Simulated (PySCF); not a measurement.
The aim was a calculation of hexafluorodisiloxane (F$_{6}$OSi$_{2}$), singlet, geometry from GFN2-xTB with WB97X/STO-3G in PySCF.

Input for PySCF:
```python
from pyscf import gto, scf, dft

mol = gto.M(
    atom='''
F     2.21885290    0.19334445   -1.14768293
Si    1.49242503    0.32186169    0.23964350
F     2.33834457   -0.41456129    1.33748724
F     1.39842636    1.84874384    0.60070824
O     0.05739792   -0.36176336    0.18858272
Si   -1.48267425   -0.38331814   -0.20760702
F    -1.71986274    0.17718168   -1.65679789
F    -2.32640504    0.48452724    0.79431689
F    -1.97554429   -1.87206957   -0.14549515
''',
    basis='sto-3g',
    verbose=3,
    charge=1,
)

mf = dft.RKS(mol)
mf.xc = 'wb97x'
mf.kernel()
```

What the program printed (banner, timings and long lists left out):

```
Traceback (most recent call last):
  File "input.py", line 3, in <module>
  File "site-packages/pyscf/gto/mole.py", line 119, in M
  File "site-packages/pyscf/gto/mole.py", line 2604, in build
  File "site-packages/pyscf/gto/mole.py", line 2392, in nelec
RuntimeError: Electron number 89 and spin 0 are not consistent
Note mol.spin = 2S = Nalpha - Nbeta, not 2S+1
```

Why isn't this the intended calculation, and what should change?

The charge was typed as 1. The run stops with an error: `RuntimeError: Electron number 89 and spin 0 are not consistent`. Mend: charge=0.
```diff
     basis='sto-3g',
-    charge=1,
 )
```
The mended run converges to -1236.87862 Eh.
